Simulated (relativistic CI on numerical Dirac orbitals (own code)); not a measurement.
Radial Dirac CI calculation of Db III.

Command:

```sh
python run_levels.py task.json out
```

Input:

```
atom Db  Z=105  charge=2  electrons=103
nucleus A=268  rms_radius_fm=5.9599
hamiltonian dirac-coulomb  breit=on  qed=on  c_scale=1
orbitals kli  potential=per-configuration
slater_scale 1
correlation none
mixing on
grid step=0.0125 r_max=26.98
scf mixing=0.4 start=green max_iterations=92 tolerance=2e-08 node_fill=0.05
configurations
  [Rn] 5f14 6d2 7s
  [Rn] 5f14 6d 7s2
end
```

Output:

```
SCF 1: [Rn] 5f14 6d2 7s
 iter      energy (Ha)   residual   last orbital (Ha)
    1    -39631.908841   3.17e+00     -1.54263
    2    -39691.597708   1.30e+00     -0.99139
    3    -39696.344559   5.06e-01     -0.92017
    4    -39697.178012   2.20e-01     -0.92994
    5    -39697.288996   2.71e-02     -0.91996
    6    -39697.301400   4.33e-03     -0.92200
    7    -39697.302139   2.68e-03     -0.92278
    8    -39697.302999   9.47e-04     -0.92329
    9    -39697.302844   1.08e-04     -0.92321
   10    -39697.302822   5.96e-06     -0.92319
   11    -39697.302822   3.14e-07     -0.92320
   12    -39697.302822   2.96e-08     -0.92320
   13    -39697.302822   3.39e-09     -0.92320
SCF 2: [Rn] 5f14 6d 7s2
 iter      energy (Ha)   residual   last orbital (Ha)
    1    -39633.097889   3.14e+00     -1.54263
    2    -39691.595254   1.30e+00     -1.00492
    3    -39696.375070   5.13e-01     -0.95340
    4    -39697.224594   2.12e-01     -0.96981
    5    -39697.328296   2.68e-02     -0.96666
    6    -39697.333736   8.98e-03     -0.96766
    7    -39697.336885   1.61e-03     -0.96899
    8    -39697.337253   7.67e-04     -0.96933
    9    -39697.337379   3.77e-04     -0.96961
   10    -39697.337300   6.75e-06     -0.96960
   11    -39697.337300   7.65e-07     -0.96960
   12    -39697.337300   2.04e-07     -0.96960
   13    -39697.337300   3.64e-08     -0.96960
   14    -39697.337300   2.97e-08     -0.96960
   15    -39697.337300   6.45e-09     -0.96960
orbital energies (Ha): 5f5/2 -1.7324  5f7/2 -1.6119  6s -3.8649  6p1/2 -2.8146  6p3/2 -1.9724  6d3/2 -0.8775  6d5/2 -0.8235  7s -0.9232
configuration averages (Ha): Dirac-Coulomb, Breit, QED
  6d2 7s                      -39697.302822   61.733896   44.443153
  6d 7s2                      -39697.337300   61.734850   44.444809
levels: no., configuration, term, J, E (cm-1), weight
   1 6d2 7s                 4F   3/2              0.0  0.78
   2 6d2 7s                 4F   5/2           2955.4  0.85
   3 6d 7s2                 2D   3/2           4956.8  0.73
   4 6d2 7s                 4F   7/2           7756.9  0.98
   5 6d 7s2                 2D   5/2          10527.9  0.50
   6 6d2 7s                 4F   9/2          12451.3  0.95
   7 6d2 7s                 4P   1/2          13668.6  0.95
   8 6d2 7s                 4P   3/2          16170.3  0.97
   9 6d2 7s                 4P   5/2          18431.4  0.76
  10 6d2 7s                 2F   5/2          21910.3  0.86
  11 6d2 7s                 2G   7/2          25207.5  0.73
  12 6d2 7s                 2D   3/2          26058.3  0.69
  13 6d2 7s                 2G   9/2          27307.2  0.95
  14 6d2 7s                 2D   5/2          31023.7  0.60
lowest total energy -39591.218218 Ha
end: converged
```

Against the reference input this run has: end of the grid at 26.98 bohr. The reference run ends at -39591.218218 Ha with Breit and QED terms. The iteration limit was 92 against 150. The change (end of the grid at 26.98 bohr) leaves the energy and the levels as they were.

With so few configurations and no correlation, terms lie too far apart (by 10 to 50 % or more near neutrality), their order can be wrong, and levels of other configurations are missing. Terms and fine structure of an open d or f shell near neutrality can be off by tens of per cent either way.
